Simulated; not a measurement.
Trial structure: C3H9OSi (intended: SMILES [CH2][Si](C)(C)O), positions of C4 and O5 exchanged.

```xyz
14

C      0.5593     1.6811    -0.7434
Si    -0.0017     0.2186     0.2387
C     -1.4852    -0.6126    -0.6445
C     -0.4037     0.6352     1.7716
O      1.3699    -1.0813     0.4724
H      0.5084     2.6913    -0.3802
H      0.9634     1.5891    -1.7365
H     -2.3139     0.0777    -0.7736
H     -1.8479    -1.4608    -0.0718
H     -1.2022    -0.9722    -1.6271
H      0.9977    -1.9424     1.0173
H      2.2058    -0.6712     1.0286
H      1.7415    -1.4249    -0.4870
H     -1.0916     1.2723     1.9355
```
Charge 0, spin multiplicity 2.

Method: PBE0/def2-TZVP, unrestricted as run.

After 118 energy evaluations the energy has fallen by 8.67 eV and it ends as a complex of C3H7Si + H2O (closest contact C1···H13 2.4 Å). Against the start: No longer counted as bonds: Si2–O5 (1.90 → 3.43 Å), O5–H12 (1.08 → 4.94 Å). Newly counted as bonds: C4–H12 (3.01 → 1.08 Å). The end point (C1): minimum of the loosely bound pieces.

Final geometry:
```xyz
14

C      1.0181     1.2225    -0.6901
Si    -0.4052     0.6054     0.1198
C     -1.5731    -0.5376    -0.7645
C     -0.6914     1.0339     1.8021
O      1.7633    -2.0016    -0.4226
H      1.7077     1.8902    -0.1843
H      1.2449     1.0316    -1.7340
H     -2.4869    -0.6827    -0.1858
H     -1.0924    -1.5080    -0.9096
H     -1.8423    -0.1404    -1.7452
H      2.1435    -2.2546     0.4217
H     -0.0124     1.6852     2.3420
H      1.7759    -1.0348    -0.4189
H     -1.5499     0.6909     2.3691
```

Another start of this set ends 2.80 eV lower at this level (the intended structure, SMILES [CH2][Si](C)(C)O; C1). At the end point <S²> = 0.80. Which piece holds the spin is not read from the run. Distances between the pieces and their soft modes are only loosely converged. Bonds are judged by distance (1.2 times the sum of covalent radii, 1.32 for bridging hydrogen, 1.5 where pieces are held stiffly; atoms across a flat four-ring of two O, N, S or halogen bridges, and doubly bridged s-block atoms, are not joined).
